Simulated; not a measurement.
Species: V+. Configuration: [Ar] 3d4.

Calculated with a radial shooting solver on a logarithmic mesh with Libxc functionals: non-relativistic Kohn-Sham, PBE, spin-polarised, spherical densities, point nucleus; open shells are filled with parallel spins first.

Energy parts (eV):
| part | energy |
|---|---|
| total | -25672.313 |
| kinetic | 25650.174 |
| electron-nucleus | -60805.590 |
| Hartree | 10707.773 |
| exchange-correlation | -1224.670 |

Orbitals (lengths in bohr, moments of r in powers of bohr; r(90%) holds 90 % of the orbital's charge):
| orbital | occ. | eigenvalue (eV) | r(90%) |
|---|---|---|---|
| 1s down | 1 | -5327.824 | 0.119 |
| 1s up | 1 | -5327.798 | 0.119 |
| 2s up | 1 | -596.9908 | 0.483 |
| 2s down | 1 | -595.8503 | 0.482 |
| 2p up | 3 | -503.7751 | 0.452 |
| 2p down | 3 | -502.9158 | 0.451 |
| 3s up | 1 | -72.8928 | 1.45 |
| 3s down | 1 | -69.4961 | 1.45 |
| 3p up | 3 | -47.8290 | 1.60 |
| 3p down | 3 | -44.4467 | 1.60 |
| 3d up | 4 | -9.9187 | 2.69 |
| 3d down | 0 | -6.7953 | 2.90 |

The highest occupied level is 3d up at -9.919 eV. The density falls to 0.001 e/bohr^3 at r = 3.61 bohr. The electron density at the nucleus is 8180 e/bohr^3. Spin moment in Bohr magnetons: 4. Summed over all electrons, <r^2> = 22.80 bohr^2, which gives a Langevin (diamagnetic) susceptibility term of -18.1 x 10^-6 cm^3/mol.

Run time: the run behind this took 0.14 s (wall time) on one thread (processor not recorded).
